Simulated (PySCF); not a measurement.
Magnetic shielding above rings: a mixed set.

NICS is the negative of the GIAO shielding at a point without a nucleus: at the ring centre (0) and 1 Å above and below it (1); zz is the component along the ring normal. Level: GIAO PBE0/pcSseg-1 (PySCF, non-relativistic, gas phase) on the PBE0-D3(BJ)/def2-SVP geometries, one conformer each. Atom numbers follow the mapped SMILES.

Question: Order these rings by mean NICS(1)zz, lowest (most negative) first (ppm).
A. ring C5–C6–C7–N8–C9–C10 in `[CH2:1]=[CH:2][C:3](=[CH2:4])[c:5]1[cH:6][cH:7][n:8][cH:9][cH:10]1`
B. ring C5–C6–C7–C8–C9–C10 in `[CH3:1][c:2]1[cH:3][nH:4][c:5]2[cH:6][cH:7][cH:8][cH:9][c:10]12`
C. ring C2–C3–C4 in `[CH3:1][c+:2]1[cH:3][c:4]1[CH2:5][F:6]` (charge +1)

Answer: B (-29.9), A (-28.7), C (-24.9).

| SMILES | ring | NICS(0) | NICS(1) | NICS(1)zz | HOMA | rms pucker (Å) | ring atoms with four or more neighbours |
| --- | --- | --- | --- | --- | --- | --- | --- |
| Cc1c[nH]c2ccccc12 | 6-membered carbocycle; formal bonds all aromatic | -10.3 | -12.0 | -29.9 | 0.92 | 0.00 | 0 |
| C=CC(=C)c1ccncc1 | 6-membered ring with N; formal bonds all aromatic | -7.3 | -10.9 | -28.7 | 0.99 | 0.00 | 0 |
| C[c+]1cc1CF | 3-membered carbocycle; bonds drawn aromatic by RDKit's count | -24.6 | -14.2 | -24.9 | 0.91 | 0.00 | 0 |

NICS(0) gives another order. The isotropic NICS(1) gives another order. HOMA uses Krygowski's 1993 parameters. NICS(1) and NICS(1)zz are means over the two faces.

Timing: 3 timed runs behind this (PBE0/pcSseg-1 NMR shielding; inputs of 12 to 19 atoms) needed 11 to 40 s of wall time each, on one thread of Intel Xeon Platinum 8375C (where recorded). Some hosts were shared with other jobs.
